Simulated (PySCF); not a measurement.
## Assigning NMR signals

Geometry (Å), atoms numbered from 1 in this order:
```xyz
19

Ti    0.277    0.153    0.195
C     0.277    0.634    2.209
H    -0.709    0.444    2.666
H     0.524    1.703    2.328
H     1.034    0.023    2.729
C     2.173    0.600   -0.507
H     2.268    0.362   -1.580
H     2.914    0.007    0.055
H     2.378    1.674   -0.362
O    -0.879    1.199   -0.619
C    -1.927    1.733   -1.343
H    -1.880    1.421   -2.402
H    -1.897    2.836   -1.312
H    -2.901    1.408   -0.935
O     0.045   -1.583    0.056
C    -0.356   -2.877   -0.217
H     0.445   -3.433   -0.733
H    -1.253   -2.892   -0.861
H    -0.596   -3.416    0.717
```

A single conformation, gas phase, relativity neglected, one averaged value for each set of equivalent atoms. J couplings at PBE/pcJ-1 (pcSseg-1 on Ti) (without the spin–dipole term); NMR shieldings at B3LYP/pcSseg-1 (pcSseg-2 on Ti)/GIAO; coordinates at the PBE0-D3(BJ)/def2-SVP level; PySCF 2.14.

Chemical shifts δ = σref − σ; TMS for ¹³C (179.24 ppm) and ¹H (31.38 ppm), all at this level.

(1) Assign these signals to the numbered atoms. ¹³C{¹H} NMR (computed): δ 65.8 (CH3), 49.0 (CH3).

(2) Assign these signals to the numbered atoms. ¹H NMR (500 MHz, computed): δ 4.35 (s, 6H), 0.84 (s, 6H).

Answers

(1) 
65.8 → C11/C16, carbon bonded to O, 3 H
49.0 → C2/C6, carbon bonded to Ti, 3 H

(2) 
| δ (ppm) | atoms | environment | reason |
| --- | --- | --- | --- |
| 4.35 | H12/H13/H14/H17/H18/H19 | hydrogen on a carbon bonded to O | – |
| 0.84 | H3/H4/H5/H7/H8/H9 | hydrogen on a carbon bonded to Ti | – |

Shifts are as computed, not scaled to solution data. Of 1211 compounds with measured shifts, 218 miss one by over three times the rms of a fit or turn the order of signals round; such compounds aren't used in these exercises.

Wall time of the runs with 19 atoms in the input: B3LYP/pcSseg-1 Ti:pcSseg-2 NMR shielding, 1.9 min; PBE/pcJ-1 Ti:pcSseg-1 indirect spin-spin coupling, 3.2 min. They ran on one thread of Intel Xeon at 2.5 GHz. Each time covers all that its run computed. The hosts were shared, so the times are rough.
